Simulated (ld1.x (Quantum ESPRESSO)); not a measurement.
# bromine: RRKJ pseudisation with LDA (PZ), scalar-relativistic reference atom.

Input for ld1.x (Quantum ESPRESSO) 7.5:

```
&input
   title='Br', zed=35., rel=1, dft='PZ', iswitch=3,
   config='[Ar] 3d10 4s2 4p3',
   nld=3, rlderiv=1.55, eminld=-9.0, emaxld=5.0, deld=0.04
 /
 &inputp
   pseudotype=2, tm=.false., rho0=0.01, lloc=1,
   nlcc=.true., new_core_ps=.true., rcore=0.40,
   file_pseudopw='Br.UPF', file_wfcaegen='ae.wfc', file_wfcncgen='nc.wfc', file_beta='beta', file_chi='chi'
 /
3
4S  1  0   2.00   0.00  1.40  1.40  0.0
3D  3  2  10.00   0.00  0.70  0.70  0.0
4P  2  1   3.00   0.00  1.20  1.20  0.0
 &test
   configts(1)='3d10 4s2 4p3'
 /
```

Command:

```bash
ld1.x < Br.in > Br.out
```

Resulting log (shortened: banner, matrices, multipoles, cross overlaps and the repeated all-electron block are left out):

```
Program LD1 v.7.5
     --------------------------- All-electron run ----------------------------

     Br
     scalar relativistic calculation

     atomic number is 35.00
     dft =PZ   lsd =0 sic =0 latt =0  beta=0.20 tr2=1.0E-14
     Exchange-correlation= PZ
                           (   1   1   0   0   0   0   0)
     mesh =1213 r(mesh) =  98.95369 a.u. xmin = -7.00 dx = 0.01250
     1 Ry =  13.60569312 eV, c = 137.03599908

     n l     nl                  e(Ry)          e(Ha)          e(eV)
     1 0     1S 1( 2.00)      -979.0422      -489.5211    -13320.5472
     2 0     2S 1( 2.00)      -128.9810       -64.4905     -1754.8760
     2 1     2P 1( 6.00)      -114.0863       -57.0432     -1552.2235
     3 0     3S 1( 2.00)       -19.2077        -9.6038      -261.3338
     3 1     3P 1( 6.00)       -14.5041        -7.2520      -197.3377
     3 2     3D 1(10.00)        -6.6940        -3.3470       -91.0766
     4 0     4S 1( 2.00)        -3.0920        -1.5460       -42.0683
     4 1     4P 1( 3.00)        -2.0897        -1.0448       -28.4316

     final scf error:  1.7E-15 reached in  24 iterations

     Etot =   -5203.606627 Ry,   -2601.803313 Ha,  -70798.674895 eV

     Ekin =    5314.548785 Ry,    2657.274392 Ha,   72308.119855 eV
     Encl =  -12497.551159 Ry,   -6248.775579 Ha, -170037.845856 eV
     Eh   =    2155.434686 Ry,    1077.717343 Ha,   29326.182882 eV
     Exc  =    -176.038939 Ry,     -88.019469 Ha,   -2395.131775 eV

     normalization and overlap integrals

     s(1S/1S) =  1.000000  <r> =   0.0428  <r2> =    0.0025  r(max) =   0.0279
     s(2S/2S) =  1.000000  <r> =   0.1898  <r2> =    0.0425  r(max) =   0.1604
     s(2P/2P) =  1.000000  <r> =   0.1656  <r2> =    0.0336  r(max) =   0.1280
     s(3S/3S) =  1.000000  <r> =   0.5524  <r2> =    0.3512  r(max) =   0.4817
     s(3P/3P) =  1.000000  <r> =   0.5646  <r2> =    0.3736  r(max) =   0.4817
     s(3D/3D) =  1.000000  <r> =   0.5892  <r2> =    0.4303  r(max) =   0.4305
     s(4S/4S) =  1.000000  <r> =   1.5868  <r2> =    2.8611  r(max) =   1.3766
     s(4P/4P) =  1.000000  <r> =   1.8490  <r2> =    3.9190  r(max) =   1.5796

     ------------------------ End of All-electron run ------------------------

     --------------------- Generating NC pseudopotential ---------------------

      Generating local pot.: lloc=1, matching radius rcloc =   1.2000

      Computing core charge for nlcc:

       r > 0.40 : true rho core
      Core charge pseudized with two Bessel functions
      Integrated core pseudo-charge :   9.21

      Wfc   4S  rcut= 1.411  Estimated cut-off energy=       22.48 Ry
      Using 4 Bessel functions for this wfc, rho(0) = 0.010
      This function has    0 nodes for 0 < r <    1.411

      Wfc   3D  rcut= 0.701  Estimated cut-off energy=      475.93 Ry
      This function has    0 nodes for 0 < r <    0.701

     ------------------- End of pseudopotential generation -------------------

     Computing logarithmic derivative in   1.55026

       Warning: n=3, l=2 expected 0 nodes, found 1
       Setting wfc to zero for this iteration
       (This warning will only be printed once per wavefunction)

     Computing logarithmic derivative in   1.55026
     Computing the partial wave expansion
     R is outside the sphere for l=    0 j= 0.00
       no projector for channel:   1
     R is outside the sphere for l=    2 j= 0.00

     ---------------------- Testing the pseudopotential ----------------------

     Br
     scalar relativistic calculation

     atomic number is 35.00   valence charge is 17.00
     dft =PZ   lsd =0 sic =0 latt =0  beta=0.20 tr2=1.0E-14
     mesh =1213 r(mesh) =  98.95369 xmin = -7.00 dx = 0.01250

     n l     nl             e AE (Ry)        e PS (Ry)    De AE-PS (Ry)
     3 2     3D   1(10.00)       -6.69400       -6.69401        0.00000
     1 0     4S   1( 2.00)       -3.09196       -3.09198        0.00001
     2 1     4P   1( 3.00)       -2.08969       -2.08966       -0.00003

     eps = 6.9E-15  iter = 15

     Etot =   -5203.606627 Ry,   -2601.803313 Ha,  -70798.674895 eV
     Etotps =  -328.469378 Ry,    -164.234689 Ha,   -4469.053560 eV

     Ekin =     381.394649 Ry,     190.697324 Ha,    5189.138551 eV
     Encl =    -559.280127 Ry,    -279.640064 Ha,   -7609.393778 eV
     Ehrt =     230.265194 Ry,     115.132597 Ha,    3132.917562 eV
     Ecxc =     -64.757113 Ry,     -32.378556 Ha,    -881.065407 eV
     (Ecc =     -23.905791 Ry,     -11.952895 Ha,    -325.254852 eV)
     Epseu=    -316.091981 Ry,    -158.045990 Ha,   -4300.650488 eV

     ---------------------- End of pseudopotential test ----------------------
```

Note: ghost state, extra bound levels that the all-electron valence spectrum of the same l lacks: s at -573.2 eV. A true bound ghost makes a file unfit for plane-wave use.

Generation and configuration tests took about 1.3 s on one core of a shared server CPU.

Transferability test of the new file with ld1.x, input:

```
&input
   title='Br', zed=35., rel=1, dft='PZ', iswitch=2,
   config='[Ar] 3d10 4s2 4p3'
 /
 &test
   file_pseudo='Br.UPF', nconf=10,
   configts(1)='3d10 4s2 4p3',
   configts(2)='3d10 4s2 4p5',
   configts(3)='3d10 4s2 4p4',
   configts(4)='3d10 4s2 4p2',
   configts(5)='3d10 4s2 4p4.5',
   configts(6)='3d10 4s2 4p1',
   configts(7)='3d10 4s1 4p6',
   configts(8)='3d9 4s2 4p5',
   configts(9)='3d10 4s2 4p3', lsdts(9)=1,
   configts(10)='3d10 4s2 4p5', lsdts(10)=1
 /
```

```bash
ld1.x < Br.test.in > Br.test.out
```

Pseudopotential blocks of its output, shortened (energy terms left out; the distinct warnings before each block abridged to one line each):

```
     Warning: n=3, l=2 expected 0 nodes, found 1
     ---------------------- Testing the pseudopotential ----------------------

     n l     nl             e AE (Ry)        e PS (Ry)    De AE-PS (Ry)
     3 2     3D   1(10.00)       -6.69400       -6.69401        0.00000
     1 0     4S   1( 2.00)       -3.09196       -3.09198        0.00001
     2 1     4P   1( 3.00)       -2.08969       -2.08966       -0.00003

     eps = 6.7E-15  iter = 19

     Etot =   -5203.606627 Ry,   -2601.803313 Ha,  -70798.674895 eV
     Etotps =  -328.469377 Ry,    -164.234688 Ha,   -4469.053539 eV

     ---------------------- End of pseudopotential test ----------------------

          ---------------------- Testing the pseudopotential ----------------------

     n l     nl             e AE (Ry)        e PS (Ry)    De AE-PS (Ry)
     3 2     3D   1(10.00)       -4.92448       -4.93736        0.01288  !
     1 0     4S   1( 2.00)       -1.49361       -1.49523        0.00162
     2 1     4P   1( 5.00)       -0.58851       -0.58961        0.00110

     eps = 3.1E-15  iter = 25

     Etot =   -5206.226989 Ry,   -2603.113494 Ha,  -70834.326738 eV
     Etotps =  -331.091652 Ry,    -165.545826 Ha,   -4504.731417 eV
     dEtot_ae =      -2.620362 Ry
     dEtot_ps =      -2.622276 Ry,   Delta E=       0.001913 Ry

     ---------------------- End of pseudopotential test ----------------------

          ---------------------- Testing the pseudopotential ----------------------

     n l     nl             e AE (Ry)        e PS (Ry)    De AE-PS (Ry)
     3 2     3D   1(10.00)       -5.74765       -5.75528        0.00763  !
     1 0     4S   1( 2.00)       -2.24847       -2.24965        0.00118
     2 1     4P   1( 4.00)       -1.29619       -1.29702        0.00083

     eps = 7.1E-15  iter = 21

     Etot =   -5205.292947 Ry,   -2602.646473 Ha,  -70821.618450 eV
     Etotps =  -330.156423 Ry,    -165.078212 Ha,   -4492.006976 eV
     dEtot_ae =      -1.686320 Ry
     dEtot_ps =      -1.687047 Ry,   Delta E=       0.000726 Ry

     ---------------------- End of pseudopotential test ----------------------

          ---------------------- Testing the pseudopotential ----------------------

     n l     nl             e AE (Ry)        e PS (Ry)    De AE-PS (Ry)
     3 2     3D   1(10.00)       -7.74383       -7.73549       -0.00834  !
     1 0     4S   1( 2.00)       -4.00545       -4.00395       -0.00150
     2 1     4P   1( 2.00)       -2.95199       -2.95104       -0.00096

     eps = 8.1E-15  iter = 15

     Etot =   -5201.091420 Ry,   -2600.545710 Ha,  -70764.453772 eV
     Etotps =  -325.954269 Ry,    -162.977134 Ha,   -4434.833750 eV
     dEtot_ae =       2.515206 Ry
     dEtot_ps =       2.515108 Ry,   Delta E=       0.000098 Ry

     ---------------------- End of pseudopotential test ----------------------

          ---------------------- Testing the pseudopotential ----------------------

     n l     nl             e AE (Ry)        e PS (Ry)    De AE-PS (Ry)
     3 2     3D   1(10.00)       -5.31894       -5.32955        0.01061  !
     1 0     4S   1( 2.00)       -1.85832       -1.85983        0.00151
     2 1     4P   1( 4.50)       -0.93016       -0.93121        0.00105

     eps = 2.0E-15  iter = 23

     Etot =   -5205.848489 Ry,   -2602.924244 Ha,  -70829.176979 eV
     Etotps =  -330.712537 Ry,    -165.356269 Ha,   -4499.573295 eV
     dEtot_ae =      -2.241862 Ry
     dEtot_ps =      -2.243161 Ry,   Delta E=       0.001299 Ry

     ---------------------- End of pseudopotential test ----------------------

          ---------------------- Testing the pseudopotential ----------------------

     n l     nl             e AE (Ry)        e PS (Ry)    De AE-PS (Ry)
     3 2     3D   1(10.00)       -8.88470       -8.87023       -0.01448  !
     1 0     4S   1( 2.00)       -4.97632       -4.97383       -0.00249
     2 1     4P   1( 1.00)       -3.87099       -3.87018       -0.00081

     eps = 3.4E-17  iter = 14

     Etot =   -5197.684761 Ry,   -2598.842381 Ha,  -70718.103813 eV
     Etotps =  -322.548089 Ry,    -161.274045 Ha,   -4388.490322 eV
     dEtot_ae =       5.921865 Ry
     dEtot_ps =       5.921287 Ry,   Delta E=       0.000578 Ry

     ---------------------- End of pseudopotential test ----------------------

          ---------------------- Testing the pseudopotential ----------------------

     n l     nl             e AE (Ry)        e PS (Ry)    De AE-PS (Ry)
     3 2     3D   1(10.00)       -5.03646       -5.03947        0.00301
     1 0     4S   1( 1.00)       -1.55217       -1.55354        0.00137
     2 1     4P   1( 6.00)       -0.63192       -0.63287        0.00095

     eps = 3.8E-15  iter = 25

     Etot =   -5205.314276 Ry,   -2602.657138 Ha,  -70821.908652 eV
     Etotps =  -330.178414 Ry,    -165.089207 Ha,   -4492.306178 eV
     dEtot_ae =      -1.707650 Ry
     dEtot_ps =      -1.709037 Ry,   Delta E=       0.001388 Ry

     ---------------------- End of pseudopotential test ----------------------

          ---------------------- Testing the pseudopotential ----------------------

     n l     nl             e AE (Ry)        e PS (Ry)    De AE-PS (Ry)
     3 2     3D   1( 9.00)       -6.69407       -6.86239        0.16831  !
     1 0     4S   1( 2.00)       -2.44625       -2.42332       -0.02292  !
     2 1     4P   1( 5.00)       -1.42985       -1.42385       -0.00601  !

     eps = 7.7E-15  iter = 15

     Etot =   -5200.439747 Ry,   -2600.219874 Ha,  -70755.587305 eV
     Etotps =  -325.207243 Ry,    -162.603621 Ha,   -4424.669944 eV
     dEtot_ae =       3.166879 Ry
     dEtot_ps =       3.262134 Ry,   Delta E=      -0.095255 Ry

     ---------------------- End of pseudopotential test ----------------------

          ---------------------- Testing the pseudopotential ----------------------

     n l     nl             e AE (Ry)        e PS (Ry)    De AE-PS (Ry)
     3 2     3D   1( 5.00)       -6.69507       -6.69611        0.00104
     1 0     4S   1( 1.00)       -3.16633       -3.16775        0.00141
     2 1     4P   1( 3.00)       -2.16236       -2.16288        0.00051
     3 2     3D   2( 5.00)       -6.66073       -6.66561        0.00488
     1 0     4S   2( 1.00)       -2.96892       -2.96862       -0.00029
     2 1     4P   2( 0.00)       -1.96848       -1.96879        0.00031

     eps = 2.8E-15  iter = 19

     Etot =   -5203.746800 Ry,   -2601.873400 Ha,  -70800.582054 eV
     Etotps =  -328.609753 Ry,    -164.304877 Ha,   -4470.963461 eV
     dEtot_ae =      -0.140174 Ry
     dEtot_ps =      -0.140377 Ry,   Delta E=       0.000203 Ry

     ---------------------- End of pseudopotential test ----------------------

          ---------------------- Testing the pseudopotential ----------------------

     n l     nl             e AE (Ry)        e PS (Ry)    De AE-PS (Ry)
     3 2     3D   1( 5.00)       -4.92715       -4.93957        0.01242  !
     1 0     4S   1( 1.00)       -1.51583       -1.51774        0.00190
     2 1     4P   1( 3.00)       -0.60906       -0.61028        0.00122
     3 2     3D   2( 5.00)       -4.91822       -4.93189        0.01366  !
     1 0     4S   2( 1.00)       -1.46743       -1.46879        0.00136
     2 1     4P   2( 2.00)       -0.56451       -0.56549        0.00098

     eps = 2.9E-15  iter = 25

     Etot =   -5206.238111 Ry,   -2603.119055 Ha,  -70834.478057 eV
     Etotps =  -331.102836 Ry,    -165.551418 Ha,   -4504.883577 eV
     dEtot_ae =      -2.631484 Ry
     dEtot_ps =      -2.633459 Ry,   Delta E=       0.001975 Ry

     ---------------------- End of pseudopotential test ----------------------
```
